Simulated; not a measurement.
The gradient vanishes at this geometry of SiFCl3.

```xyz
5

Si     0.0000    -0.0765     0.0000
Cl     2.0917    -0.1259     0.0000
Cl     0.0000     2.0167     0.0000
Cl    -2.0917    -0.1259     0.0000
F      0.0000    -1.6886     0.0000
```
Charge 0, spin multiplicity 1.

Q: A frequency calculation with B3LYP (VWN5)/def2-TZVP, restricted follows. What does it show?

A: First-order saddle, 151i cm⁻¹. Harmonic wavenumbers (cm⁻¹): 151i, 262, 263, 326, 332, 397, 435, 586, 861. The lowest imaginary mode moves mainly F5, Cl2, Cl4. Stepping along it and relaxing lowers the energy by 2.61 eV: the bonds are kept, in a shape that is tetrahedral (that point against this one: Cl–Si 2.03 against 2.09 Å; corresponding bond angles differing by up to 72°), and the point group is then C3v (minimum).
